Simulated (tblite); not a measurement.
C$_{5}$H$_{15}$SSi$_{2}$, charge +1, singlet, geometry from GFN2-xTB (a state made from the parent by changing its charge); GFN1-xTB with ALPB(water) in tblite 0.6.0.

tblite was given this input:
```
$ tblite run mol.xyz --method gfn1 --charge 1 --spin 0 --alpb water --json tblite.json --no-restart

# file mol.xyz
23

C      1.85306372     2.04858704    -0.15188527
Si     1.93452266     0.18613151     0.13532431
C      3.64552364    -0.55117050     0.37981214
S      0.34185091    -1.10584780     0.18837470
Si    -1.79152000    -0.07961874    -0.13477463
C     -1.57360711     0.82085730    -1.79214719
C     -2.84966398    -1.64538971    -0.16182313
C     -1.94541281     1.01935423     1.40518948
H      0.86941540     2.46308422     0.05697821
H      2.57346791     2.57042461     0.47629772
H      2.09902086     2.28861105    -1.18517101
H      4.30855435    -0.28987968    -0.44350969
H      4.10376620    -0.18207332     1.29601523
H      3.60216298    -1.63676197     0.44441097
H     -1.17590050     0.15670398    -2.55583275
H     -0.91455255     1.68281394    -1.72558414
H     -2.53434163     1.18049477    -2.14964821
H     -2.74496372    -2.21023455     0.76210557
H     -3.90357982    -1.41055740    -0.28521230
H     -2.56258832    -2.30447170    -0.97845242
H     -2.94907270     1.42908609     1.47516106
H     -1.76610770     0.45127496     2.31498732
H     -1.25635316     1.86044125     1.40088767
```

What the program printed (banner, timings and long lists left out):

```
xTB calculator
 | screened Coulomb repulsion
 | Coulomb electrostatics
 |  * isotropic Klopman-Ohno-Mataga-Nishimoto electrostatics
 |  * onsite third-order electrostatics
 | DFT-D3(BJ) dispersion correction
 | Interactions (3)
 | [1] alpb/gbsa reaction field model
 | [2] cds contribution to solvation
 | [3] empirical free energy shift and standard state/solvent correction

halogen bonding energy    0.0000000000000E+00 Eh
repulsion energy          3.3541579968241E-01 Eh
dispersion energy        -1.1831894392038E-02 Eh
interaction energy        1.1836006640843E-03 Eh
number of electrons       4.8000000000000E+01 e
integral cutoff           2.8146159136829E+01 bohr

------------------------------------------------------------
  cycle        total energy    energy error   density error
------------------------------------------------------------
      1     -25.67709745789  -2.6001865E+01   5.8255976E-01
      2     -25.75013461439  -7.3037157E-02   3.2541864E-01
      3     -25.67830836495   7.1826249E-02   1.3332475E-01
      4     -25.76826944121  -8.9961076E-02   2.3322123E-02
      5     -25.77084661485  -2.5771736E-03   7.3195913E-03
      6     -25.77126317596  -4.1656111E-04   1.8800704E-03
      7     -25.77126674772  -3.5717652E-06   1.3218147E-03
      8     -25.77127908816  -1.2340436E-05   5.7961358E-04
      9     -25.77128151394  -2.4257781E-06   1.4205521E-04
     10     -25.77128165492  -1.4098381E-07   4.9491374E-05
     11     -25.77128167168  -1.6766030E-08   7.9717610E-06
------------------------------------------------------------

electronic energy        -2.6096049177639E+01 Eh
total energy             -2.5771281671685E+01 Eh

Post processing:
 | Mayer-Wiberg bond orders

[Info] JSON dump of results written to 'tblite.json'
```
